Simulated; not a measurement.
All-electron atom: Te4+ in [Kr] 4d10 5s2 (the NIST ground configuration). All-electron calculation, Dirac Kohn-Sham, B86b exchange with PBE correlation, spin-unpolarised, spherical densities, finite nucleus; Fermi nuclear charge, rms radius 4.7423 fm. Program: a radial shooting solver on a logarithmic mesh with Libxc functionals.

X-ray form factor f0, the Fourier transform of the density (f0(0) = 48):

sin(theta)/lambda (1/angstrom),f0 (electrons)
0.05,47.517
0.1,46.149
0.15,44.103
0.2,41.640
0.25,39.002
0.3,36.367
0.4,31.501
0.5,27.433
0.6,24.203
0.8,19.798
1,16.998
1.25,14.233
1.5,11.732
2,7.941

The run behind this took 0.19 s of wall time on one thread of Arm Neoverse N1. The host was shared, so the time is rough.
